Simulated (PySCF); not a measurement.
Ethoxyacetic acid, C4H8O3.
SMILES with atom numbers: `[CH3:1][CH2:2][O:3][CH2:4][C:5](=[O:6])[OH:7]` (hydrogens: H8, H9, H10 on C1; H11, H12 on C2; H13, H14 on C4; H15 on O7)

The calculation used core-valence-separated Tamm–Dancoff BHandHLYP/aug-pcX-1 (pcseg-1 on H) in PySCF, non-relativistic, gas phase, PBE0-D3(BJ)/def2-SVP geometry. No empirical shift is added; at this level the pattern usually sits a few eV under experiment.

Task: Give energies, oscillator strengths and core holes at the O K edge.

Result: 
```tsv
E (eV)	f	core hole on	main final orbital	polarisation
529.64	0.0439	O6	LUMO+4 (43 %)	normal to the local trigonal plane
533.17	0.0207	O7	LUMO+4 (46 %)	–
533.18	0.0030	O6	LUMO (80 %)	in the local trigonal plane
533.37	0.0248	O7	LUMO (54 %)	–
533.82	0.0101	O3	spread	–
534.13	0.0049	O6	LUMO+2 (46 %)	in the local trigonal plane
534.15	0.0066	O3	LUMO (55 %)	–
534.58	0.0013	O6	LUMO+3 (33 %)	normal to the local trigonal plane
534.61	0.0129	O3	LUMO+4 (38 %)	–
534.72	0.0074	O3	LUMO+1 (47 %)	–
534.78	0.0010	O6	spread	–
534.86	0.0017	O3	LUMO+2 (52 %)	–
534.99	0.0021	O3	LUMO+3 (48 %)	–
535.28	0.0005	O6	LUMO+1 (53 %)	–
535.33	0.0016	O6	LUMO+7 (30 %)	in the local trigonal plane
```

The first line with a tenth or more of the strongest one's intensity is at 529.64 eV (f = 0.044), with the hole on O6 (acid carbonyl oxygen), polarised normal to the local trigonal plane: a 1s→π* resonance. It is also the strongest listed.

Task: What does the C 1s absorption edge look like?

Result: 
```
E (eV)       f  core hole on  main final orbital                        polarisation
285.05  0.0887            C5       LUMO+4 (39 %)  normal to the local trigonal plane
285.38  0.0096            C1       LUMO+1 (71 %)                                   –
286.13  0.0254            C1              spread                                   –
286.21  0.0253            C1       LUMO+5 (34 %)                                   –
286.56  0.0054            C1         LUMO (45 %)                                   –
286.79  0.0119            C4       LUMO+3 (34 %)                                   –
286.83  0.0300            C2         LUMO (34 %)                                   –
287.11  0.0023            C1       LUMO+3 (49 %)                                   –
287.31  0.0233            C4              spread                                   –
287.32  0.0031            C1              spread                                   –
287.50  0.0038            C1              spread                                   –
287.53  0.0332            C2              spread                                   –
287.58  0.0250            C2              spread                                   –
287.72  0.0016            C1              spread                                   –
287.84  0.0059            C1              spread                                   –
288.04  0.0034            C1              spread                                   –
288.12  0.0024            C1       LUMO+7 (35 %)                                   –
288.19  0.0307            C4              spread                                   –
288.26  0.0010            C2       LUMO+3 (52 %)                                   –
```

The first line with a tenth or more of the strongest one's intensity is at 285.05 eV (f = 0.089), with the hole on C5 (carboxylic acid carbon), polarised normal to the local trigonal plane: a 1s→π* resonance. It is also the strongest listed.

Roots within 0.03 eV whose holes lie on the same, on equivalent or on shared atoms are summed into one line, and the highest roots are left out, as the search may have cut off their partners. Final orbitals are the ground state's empty Kohn–Sham orbitals. A dash: too weak, shared between unlike atoms, or no plane or axis to refer to.

Task: What is the summed oscillator strength of the listed O K lines, and their intensity-weighted mean energy?

Result: Σf = 0.142 over 15 lines from 529.64 to 535.33 eV; the weighted mean is 532.55 eV. The strongest line holds 31 % of the sum.

Only the lowest roots of each edge were sought.

The run took about 70 s of CPU time (one thread, shared machine).

The values belong to the conformer `[CH3:1][CH2:2][O:3][CH2:4][C:5](=[O:6])[OH:7]`: C1–C2–O3–C4 177°, C2–O3–C4–C5 -76°, O3–C4–C5–O6 169°, H–O7–C5–C4 -179°.
